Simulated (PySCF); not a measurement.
H5AlClNO2 (SMILES N.[OH][Al]([OH])[Cl]), singlet, geometry from GFN2-xTB (such geometries of metal compounds can be far from the true shape).

PySCF was given this input:
```python
from pyscf import gto, scf, dft, solvent

mol = gto.Mole()
mol.atom = '''
    Al   -0.334028    0.056979    0.167672
    Cl    1.644393    0.588345    0.424707
    O    -0.934499   -1.130844    1.157153
    H    -1.101804   -1.610392    1.950918
    O    -1.350778    1.204043   -0.465593
    H    -1.753801    2.046623   -0.590707
    N    -0.242122   -1.117059   -1.545169
    H    -1.201907   -1.400845   -1.707282
    H     0.330866   -1.943654   -1.417747
    H     0.091400   -0.600504   -2.351236
'''
mol.basis = '6-31g'
mol.charge = 0
mol.spin = 0
mol.verbose = 4
mol.build()

mf = dft.RKS(mol)
mf.xc = 'b3lyp'
mf = mf.PCM()
mf.with_solvent.method = 'IEF-PCM'
mf.with_solvent.eps = 4.7113
mf.kernel()
```

Q: Give the dipole moment at the level B3LYP/6-31G, IEF-PCM(chloroform) (PySCF).

A: 5.35 D

Q: Give the HOMO energy at the level B3LYP/6-31G, IEF-PCM(chloroform).

A: -7.53 eV

Q: What nuclear repulsion energy does B3LYP/6-31G, IEF-PCM(chloroform) give?

A: 303.7014 Eh

Q: What Mulliken (on the basis functions themselves) charges in atom order does B3LYP/6-31G, IEF-PCM(chloroform) give?

A: Al1 1.23, Cl2 -0.44, O3 -0.93, H4 0.41, O5 -0.93, H6 0.41, N7 -0.90, H8 0.39, H9 0.38, H10 0.38

Q: What is the computed HOMO-LUMO gap (B3LYP/6-31G, IEF-PCM(chloroform))?

A: 8.19 eV

Q: What is the computed number of basis functions (B3LYP/6-31G, IEF-PCM(chloroform))?

A: 63
